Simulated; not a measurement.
Start from `[OH][GeH]([F])[SiH2]Cl` and change one atom or group to get `N[CH2][GeH]([OH])[F]`.

PBE0-D4/def2-TZVP geometries, multiplicity 1. Each molecule was computed in one conformer, which needn't be the lowest.

Scalar relativity is left out up to krypton.

```
                                      property  `[OH][GeH]([F])[SiH2]Cl`
           HOMO–LUMO gap (PBE/def2-TZVPP) / eV                      5.11
size of the dipole moment (PBE/def2-TZVPP) / D                      2.25
           HOMO energy (B3LYP/def2-TZVPP) / eV                     -8.16
         HOMO–LUMO gap (B3LYP/def2-TZVPP) / eV                      6.82
             HOMO energy (PBE/def2-TZVPP) / eV                     -7.08
          HOMO–LUMO gap (PBE0/def2-TZVPP) / eV                      7.21
```

Q: What does the change do to each property? (Best estimate.)

A: the program gave:
```csv
property,`N[CH2][GeH]([OH])[F]`,shift
HOMO–LUMO gap (PBE/def2-TZVPP) / eV,5.31,0.20
size of the dipole moment (PBE/def2-TZVPP) / D,2.48,0.23
HOMO energy (B3LYP/def2-TZVPP) / eV,-7.01,1.15
HOMO–LUMO gap (B3LYP/def2-TZVPP) / eV,7.10,0.28
HOMO energy (PBE/def2-TZVPP) / eV,-5.74,1.34
HOMO–LUMO gap (PBE0/def2-TZVPP) / eV,7.66,0.45
```

With PBE0 the HOMO rises by 1.14 eV and the LUMO rises by 1.59 eV, so the gap widens by about 0.45 eV. PBE moves the HOMO by 1.34 eV and ωB97M-V by 0.82 eV. Dipoles are sizes alone; their direction can turn.

B3LYP here is the variant with VWN-RPA as its local correlation; programs differ in this.

Positive LUMOs are unbound, so they and the gaps depend on the basis.

Wall-clock times of runs on species here (9 to 11 atoms): PBE0-D4/def2-TZVPP single point (2 runs), 2.8 to 3.4 s each; wB97M-V/def2-TZVPP single point (2 runs), 9 to 13 s each; PBE0-D4/def2-TZVP relaxation (2 runs), 27 to 45 s each. They ran on 4 threads of Arm Neoverse V1 or Intel Xeon Platinum 8375C. The hosts were shared with other jobs. The program was a development build.
